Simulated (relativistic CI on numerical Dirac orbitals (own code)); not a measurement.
**One change at a time: U LXXXV**

Base calculation: Dirac-Coulomb-Breit CI, separate exchange-only KLI orbitals for each configuration, model QED, unscaled Slater integrals.

CI space (outside the closed core 1s2): 2s²2p⁴, 2s2p⁵, 2p⁶, 2s²2p³3s, 2s²2p³3p, 2p⁵3s, 2s²2p³3d, 2p⁵3p, 2p⁵3d, 2s2p⁴3s, 2s2p⁴3p, 2s2p⁴3d, 2s²2p³4s, 2s²2p³4p, 2s²2p³4d, 2s²2p³4f, 2s²2p²3s², 2s²2p²3s3p, 2s²2p³5s, 2s²2p²3s3d, 2s²2p³5p, 2s²2p²3p², 2s²2p³5d, 2s²2p³5f, 2s²2p³5g, 2s2p⁴4s, 2s²2p²3p3d, 2s2p⁴4p, 2s2p³3s², 2s2p⁴4d, 2s²2p²3d², 2s2p⁴4f, 2s2p³3s3p, 2s2p³3s3d, 2s2p³3p², 2s2p³3p3d. Levels of other configurations are missing.

The lowest level and the first level of each name with at least 55 % of one term (blank where a level has no safe partner in the second run):

```csv
Level,Base (eV),Shift (eV)
2s²2p⁴ ³P2,0.0,0.0
2s²2p⁴ ¹S0,85.7,-6.7
2s²2p⁴ ³P1,3948.1,+1.7
2s²2p⁴ ¹D2,3965.3,-1.6
2s2p⁵ ³P°2,4532.5,+3.3
2s2p⁵ ¹P°1,4650.2,-7.6
2s²2p⁴ ³P0,7964.5,-1.2
2s2p⁵ ³P°0,8502.3,+3.5
2s2p⁵ ³P°1,8545.6,-2.1
2p⁶ ¹S0,9233.3,-1.9
2s²2p³3p ³P0,14676.9,-7.3
2s²2p³3d ³P°0,14779.9,-1.5
2s²2p³3s ³S°1,17236.4,+2.5
2s²2p³3s ³D°3,17242.3,-0.2
```

At this charge energies of transitions that change n are usually good to better than 1 %, and those within a shell (Δn = 0) to a few per cent.

(1) One thing was changed in a second run, which moved the levels as shown. Which?
A. configuration mixing switched off
B. valence Slater integrals scaled by 0.9
C. QED terms removed
D. Breit term removed

Results:

(1) B. Valence Slater integrals scaled by 0.9. Scaling acts on the splittings between terms and on the mixing, and leaves the fine structure of pure LS terms nearly alone; in jj coupling it moves the levels of one term differently.

LS names give the leading component of a level, which can be under half, so a name can repeat, a term be missing and a line seem to break the LS rules.

Time and hardware: of two timed runs behind this, the shorter took 4.6 s of wall time and the longer 4.8 s, on one thread (processor not recorded).
